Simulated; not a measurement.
Ligand exchange: NaI + CH2F2O → NaOH + CHF2I

Species: NaI (Sodium Iodide), singlet; CH2F2O `OC(F)F`, singlet; NaOH `[OH][Na]`, singlet; CHF2I (difluoroiodomethane) `FC(F)I`, singlet. The partners trade I for OH: Na–I and C–OH bonds give way to Na–OH and C–I.

Shapes, held fixed at every level: PBE0-D4/def2-TZVP. Flexible molecules stand in one conformer, not always the lowest. Programs: an electronic-structure code. The zero-point and thermal change to 298 K, harmonic and unscaled (PBE0-D4/def2-TZVP), is -8.9 kJ/mol.

Task: Estimate ΔH(298 K) of this reaction.

Result: The highest level, CCSD(T)/def2-TZVPP, gives ΔH(298 K) = +224.7 kJ/mol; the levels span +214.2 to +287.4. The column of differences is taken from that level and isn't an error. No measured value is set beside it here. For atoms past krypton def2 sets carry core potentials with scalar relativity. Outer-core shells of I, Na are correlated in most correlated rows, in sets that cover them unevenly.

| level | kind | ΔH(298 K) (kJ/mol) | less CCSD(T)/def2-TZVPP |
| --- | --- | --- | --- |
| HF/def2-TZVPP | Hartree–Fock | +287.4 | +62.7 |
| B3LYP-D4/def2-TZVPP | global hybrid | +214.2 | -10.5 |
| PBE0-D4/def2-TZVPP | global hybrid | +231.3 | +6.6 |
| MP2/def2-TZVPP | perturbation theory | +219.6 | -5.1 |
| CCSD(T)/def2-SVP | coupled cluster or CI | +270.0 | +45.3 |
| CCSD/def2-TZVPP | coupled cluster or CI | +232.3 | +7.6 |
| CCSD(T)/def2-TZVPP | coupled cluster or CI | +224.7 | 0.0 |

Time and hardware: 20 timed runs behind this (inputs of 2 to 6 atoms) took 0.31 to 48 s of wall time each (median 1.8 s), on 2 threads of AMD EPYC 7R13 (where recorded). Among them: CCSD(T)/def2-SVP single point (4 runs), 0.31 to 2.9 s each; PBE0-D4/def2-TZVP vibrational analysis (4 runs), 5.5 to 48 s each. The times give a sense of scale, and aren't a controlled comparison. Some hosts were shared with other jobs. The program was a development build.
